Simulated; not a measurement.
Results of a calculation; reference values are marked as such.
Q: Coherent X-ray form factor from a spherical all-electron density. Level of theory: Dirac Kohn-Sham, PBE, spin-unpolarised, spherical densities, point nucleus (a radial shooting solver on a logarithmic mesh with Libxc functionals).

sin(theta)/lambda (1/angstrom)  f0 (electrons)
0.05                                    96.126
0.1                                     93.644
0.15                                    89.929
0.2                                     85.460
0.25                                    80.695
0.3                                     75.980
0.4                                     67.447
0.5                                     60.418
0.6                                     54.675
0.8                                     45.826
1                                       39.266
1.25                                    33.008
1.5                                     27.985
2                                       20.404

The species is in the configuration that NIST lists as its ground one. Which atom or ion scatters so?

A: The fermium ion Fm3+, [Rn] 5f11. Extrapolating in s^2 from the first two rows gives f0(0) = 97.0, near the electron count 97; among species with that count, the fall with angle is slower the higher Z, and the table is that of Z = 100; from so few rows the species is fixed only to a neighbour or two.

Time and hardware: the run behind this needed 0.22 s of wall time on one thread (processor not recorded).
